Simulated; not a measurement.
Consider the redistribution: `CB(Cl)Br` + `[OH][Sn-]1[O]C(C(F)(F)F)=CC(C(F)(F)F)=[O+]1` → `C[B-]1(Cl)OC(C(F)(F)F)=CC(C(F)(F)F)=[O+]1` + `[OH][Sn][Br]`.

Isolated molecules relaxed with PBE0-D4/def2-TZVP; ΔE leaves out vibrations. CBS: MP2 limit from def2 TZ/QZ plus the TZ coupled-cluster correction, frozen cores. Functionals use def2-TZVPP. HSE06 is defined as in plane-wave codes. def2 core potentials past Kr. For Br, Sn outer-core shells are correlated without core-valence functions, which leaves a few kJ/mol of doubt a bond. Scalar relativity is left out up to krypton. Each species was taken in one conformer, which may not be the lowest.

**Question.** Is it downhill or uphill in electronic energy at CCSD(T)/CBS, and by how much? (Estimate.)

**Answer.** Computed: Downhill: ΔE = -12.8 kcal/mol.

**Question.** What do these levels give: r2SCAN-D4, r2SCAN0-D4, HSE06-D4, BHLYP-D4, PBE, revPBE, r2SCAN0, BHLYP, CCSD(T)/def2-SVP, HF/def2-TZVPP, MP2/def2-QZVPP, CCSD/CBS(def2)? (Best estimate.)

**Answer.** Computed: r2SCAN-D4 -14.2, r2SCAN0-D4 -15.5, HSE06-D4 -15.7, BHLYP-D4 -14.3, PBE -14.1, revPBE -12.8, r2SCAN0 -15.3, BHLYP -14.7, CCSD(T)/def2-SVP -13.8, HF/def2-TZVPP -14.0, MP2/def2-QZVPP -12.9, CCSD/CBS(def2) -12.9 kcal/mol.

Largest T1 diagnostic among the species: 0.016.

From BLYP to BHLYP (50 % exact exchange), in def2-TZVPP and without D4, ΔE moves by −2.7 kcal/mol. Leaving LDA and LC-ωPBE aside and taking each functional with its dispersion term where it has one, the values, not all of them listed here, spread over 3.8 kcal/mol, from HSE06-D4 to BLYP-D4. LDA lies −4.8 kcal/mol from PBE without D4. At CCSD(T), def2-SVP lies −1.0 kcal/mol from the extrapolated value and def2-TZVPP −1.0 kcal/mol.

Wall times of runs on species here (4 to 20 atoms): HSE06-D4/def2-TZVPP single point, 2.5 s on 2 threads; LC-wPBE/def2-TZVPP single point (3 runs), 2.2 to 7.5 s each on 2 to 11 threads, plus one NVIDIA H100 GPU for 2 of the runs; MP2/def2-QZVPP single point (3 runs), 6 to 11 s each on 2 to 11 threads, plus one NVIDIA H100 GPU for 2 of the runs; PBE0-D4/def2-TZVP vibrational analysis (2 runs), 54 s to 3.1 min each on 2 threads. The processor was AMD EPYC 7R13 (where recorded). Some hosts were shared, so the times are rough. The program was a development build.
